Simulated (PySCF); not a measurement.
Stepwise substitution at one centre (B H-OH). All species are isolated molecules in the gas phase. One relaxed conformer stands for each flexible species; it need not be the lowest. Boric acid (`OB(O)O`) is in a higher, polar conformer (dipole about 3 D), not its lowest one, which has C3h symmetry and no dipole. Strings in code marks are SMILES.

The S1–T1 gap (TDA) from two functionals at the same geometries (PBE0-D4/def2-TZVP), both in PySCF: PBE-D3(BJ)/def2-TZVP and PBE0-D4/def2-TZVP. Excitations are Tamm–Dancoff values on a coarser integration grid. The basis has no diffuse functions, so Rydberg states are missing or too high.

```
species                                                                     PBE-D3(BJ)/def2-TZVP (eV)  PBE0-D4/def2-TZVP (eV)
--------------------------------------------------------------------------  -------------------------  ----------------------
1 of 3 H replaced by OH (`BO`)                                                                   0.65                    0.72
2 of 3 H replaced by OH (`OBO` (H–O–B–O torsion 0°, O–B–O–H torsion 180°))                       0.64                    0.94
3 of 3 H replaced by OH (`OB(O)O`)                                                               0.14                    0.31
```

Over these rows, drawn at random from the members with no instability flagged (it was tested for open shells, ions and some series alone), PBE minus PBE0-D4: mean -0.18 eV, from -0.30 eV to -0.06 eV.
